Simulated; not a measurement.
Br, 35 electrons, occupied as [Ar] 3d10 4s2 4p5 (the NIST ground configuration). Calculated with a radial shooting solver on a logarithmic mesh with Libxc functionals: Dirac Kohn-Sham, LDA (Slater exchange, Perdew-Wang correlation), spin-unpolarised, spherical densities, point nucleus; open shells are shared between the two j in proportion to 2j + 1; speed of light set to 13703.6 atomic units (100 times the physical value, a model run).

Unscreened Slater integrals over Kohn-Sham orbitals (hartree). Large and small components are both included.

F0(4p3/2,4p3/2): 0.43034
F2(4p3/2,4p3/2): 0.21985
F0(4p3/2,4p1/2): 0.43034
G2(4p3/2,4p1/2): 0.21985
F0(4p3/2,4s1/2): 0.47269
G1(4p3/2,4s1/2): 0.30769
F0(4p3/2,3d5/2): 0.57089
F2(4p3/2,3d5/2): 0.10910
G1(4p3/2,3d5/2): 0.035659
G3(4p3/2,3d5/2): 0.032675
F0(4p1/2,4p1/2): 0.43034
F0(4p1/2,4s1/2): 0.47269
G1(4p1/2,4s1/2): 0.30769
F0(4p1/2,3d5/2): 0.57089
G3(4p1/2,3d5/2): 0.032675
F0(4s1/2,4s1/2): 0.53043
F0(4s1/2,3d5/2): 0.68292
G2(4s1/2,3d5/2): 0.055039
F0(3d5/2,3d5/2): 1.5603
F2(3d5/2,3d5/2): 0.74561
F4(3d5/2,3d5/2): 0.46874

Time and hardware: the run behind this took 0.14 s of wall time on one thread (processor not recorded).
